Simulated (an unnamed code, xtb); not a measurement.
One start, two levels: SiH(CH3)3, start shape: square planar, trans C/C, C/H.

```xyz
14

Si    -0.0282     0.3926    -0.3603
H     -0.1071     1.4922    -1.3697
C     -1.8973     0.7317     0.1552
H     -2.5604     0.1213    -0.4579
H     -2.0372     0.4763     1.2056
H     -2.1311     1.7855     0.0039
C      0.0757    -1.0555     0.9689
H     -0.2226    -1.9963     0.5062
H      1.0986    -1.1401     1.3358
H     -0.5913    -0.8335     1.8019
C      1.8410     0.0534    -0.8759
H      2.5041     0.6638    -0.2627
H      2.0748    -1.0004    -0.7245
H      1.9809     0.3088    -1.9262
```
Charge 0, spin multiplicity 1.

With GFN2-xTB (xtb) the first stationary point (minimum) lies 182.8 kJ/mol below the start; the intended bonds are there, in a shape that is tetrahedral; point group C3v.

What does PBE0/def2-TZVP, restricted in the unnamed code give from the same start?

The same connectivity: the first stationary point (minimum) lies 368.8 kJ/mol below the start; the intended bonds are there, in a shape that is tetrahedral; point group C3v.
Bonds (Å): Si1–H2 1.495, Si1–C3 1.875, Si1–C7 1.875, Si1–C11 1.875, C3–H4 1.094, C3–H5 1.093, C3–H6 1.093, C7–H8 1.094, C7–H9 1.093, C7–H10 1.093, C11–H12 1.093, C11–H13 1.094, C11–H14 1.093; angles (°): H2–Si1–C3 108.5, H2–Si1–C7 108.5, H2–Si1–C11 108.5, C3–Si1–C7 110.5, C3–Si1–C11 110.4, C7–Si1–C11 110.5, Si1–C3–H4 111.0, Si1–C3–H5 111.1, Si1–C3–H6 111.1, H4–C3–H5 107.8, H4–C3–H6 107.8, H5–C3–H6 107.8, Si1–C7–H8 111.0, Si1–C7–H9 111.1 (the first ones only).  Bonds are judged by distance (1.2 times the sum of covalent radii, 1.32 for bridging hydrogen, 1.5 where pieces are held stiffly; atoms across a flat four-ring of two O, N, S or halogen bridges, and doubly bridged s-block atoms, are not joined).
